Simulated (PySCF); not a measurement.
Start geometry of TaCp2(OH)2 (`[OH][Ta+2]12345678([OH])(<-[cH]9[cH]->1[cH]->2[cH-]->3[cH]->49)<-[cH]1[cH]->5[cH]->6[cH-]->7[cH]->81`) [radical] from GFN1-xTB (Å):
```
atom  x, y, z in Å
Ta1    0.3958   -0.0750    0.0143
C2    -1.5070    0.3943    1.4162
C3    -0.4522    1.1732    1.8254
C4     0.7075    0.2858    2.2855
C5     0.1120   -1.0521    2.1159
C6    -1.1771   -0.9477    1.5822
H7    -2.4193    0.7898    1.1025
H8    -0.3098    2.2752    1.9112
H9     1.5617    0.5736    2.7689
H10    0.6438   -1.9453    2.4374
H11   -1.8523   -1.8061    1.4213
C12   -1.5046   -0.2631   -1.3548
C13   -0.6121   -1.1524   -1.8093
C14    0.5009   -0.4180   -2.2809
C15    0.2119    0.9021   -2.2082
C16   -1.0462    1.0900   -1.5925
H17   -2.5082   -0.4909   -1.0338
H18   -0.6503   -2.2430   -1.7894
H19    1.4574   -0.8586   -2.7073
H20    0.7780    1.7797   -2.5060
H21   -1.6499    1.9652   -1.4895
O22    1.8639    1.2592   -0.0265
H23    2.7355    1.0185   -0.2916
O24    1.8379   -1.2949   -0.0337
H25    2.7725   -0.9957    0.2133
```

Task: What comes out of this run: PySCF, PBE0-D3(BJ)/def2-SVP geometry optimisation, gas phase, def2 core potentials past Kr?

Result: 
```
atom  x, y, z in Å
Ta1    0.3950   -0.0041   -0.0006
C2    -1.5079    0.3603    1.4760
C3    -0.4245    1.1511    1.9341
C4     0.5809    0.2537    2.4002
C5     0.1103   -1.0676    2.2348
C6    -1.1708   -1.0126    1.6477
H7    -2.4448    0.7427    1.0761
H8    -0.3705    2.2380    1.9485
H9     1.5595    0.5434    2.7766
H10    0.6766   -1.9750    2.4340
H11   -1.7877   -1.8680    1.3757
C12   -1.5527   -0.2042   -1.4233
C13   -0.5817   -1.1358   -1.8743
C14    0.5032   -0.3823   -2.4101
C15    0.1998    0.9880   -2.2836
C16   -1.0600    1.1122   -1.6559
H17   -2.5204   -0.4570   -0.9954
H18   -0.6577   -2.2213   -1.8506
H19    1.4320   -0.8002   -2.7922
H20    0.8628    1.8134   -2.5342
H21   -1.5655    2.0453   -1.4114
O22    1.8945    1.3116    0.0254
H23    2.7557    1.0015   -0.2776
O24    1.8414   -1.3774   -0.0588
H25    2.7225   -1.0918    0.2094
```

The energy falls by 35.4 kcal/mol over 13 energy and gradient evaluations, the largest force component goes from 0.1394 to 4.1e-04 Eh/bohr, and the atoms move by 0.086 Å rms after alignment. The bond that changes most is Ta1–C5 (ends: tantalum bonded to 10 C and 2 O; carbon bonded to 2 C, Ta and H), which lengthens by 0.157 Å. Bonds longer at the end by more than 0.005 Å: 23 of 34; shorter: 7. Among the angles that change most is Ta1–C4–H9, from 128.2° to 116.1°. Among the dihedrals that turn most is Ta1–C3–C4–H9, from 125° to 110°. Rotational constants go from 1176, 800.1, 694.8 to 1153, 741.9, 655.6 MHz. The orientation of the end geometry is arbitrary; only internal coordinates are fixed.

The run used 260 basis functions and 95 SCF cycles in all. Time: 69 min wall, 59 min CPU; peak memory 2.0 GiB. Hardware: one thread of an Intel Xeon at 2.50 GHz, no GPU, on a shared host.

No PBE0-D3(BJ)/def2-SVP frequencies stand behind this structure, so it isn't proved a minimum. ⟨S²⟩ = 0.753 (exact for a doublet: 0.75).
